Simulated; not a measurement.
Isolated molecules relaxed with PBE0-D4/def2-TZVP; ΔE leaves out vibrations. CBS: MP2 limit from def2 TZ/QZ plus the TZ coupled-cluster correction, frozen cores. Functionals use def2-TZVPP. For Br outer-core shells are correlated without core-valence functions, which leaves a few kJ/mol of doubt a bond. Scalar relativity is left out up to krypton. Each species was taken in one conformer, which may not be the lowest.

Reaction (formal exchange of groups at the Al–C bond): `N=[CH][AlH][F]` + `FCBr` → `[F][AlH][Br]` + `N=CCF`

```tsv
species	LDA (SPW92) energy (Eh)
`N=[CH][AlH][F]`	-434.55433
`FCBr`	-2708.79513
`[F][AlH][Br]`	-2911.96525
`N=CCF`	-231.46603
```

Task: Work out ΔE.

Result: ΔE = (-2911.96525) + (-231.46603) − (-434.55433) − (-2708.79513) = -0.08182 Eh = -2.23 eV. CCSD(T)/CBS gives -2.25 eV.

Largest T1 diagnostic among the species: 0.013.

From PBE to PBE0 (25 % exact exchange), in def2-TZVPP and without D4, ΔE moves by −0.13 eV. Leaving LDA and LC-ωPBE aside and taking each functional with its dispersion term where it has one, the values, not all of them listed here, spread over 0.30 eV, from r2SCAN0-D4 to BLYP-D4. LDA lies −0.12 eV from PBE without D4.

Wall-clock times of runs on species here (4 to 8 atoms): BLYP-D4/def2-TZVPP single point (4 runs), 0.45 to 3.4 s each; PBE0-D4/def2-TZVP vibrational analysis (4 runs), 14 s to 2.8 min each. They ran on 2 threads of Arm Neoverse V2 or Intel Xeon at 2.5 GHz (where recorded). Some hosts were shared with other jobs. The program was a development build.
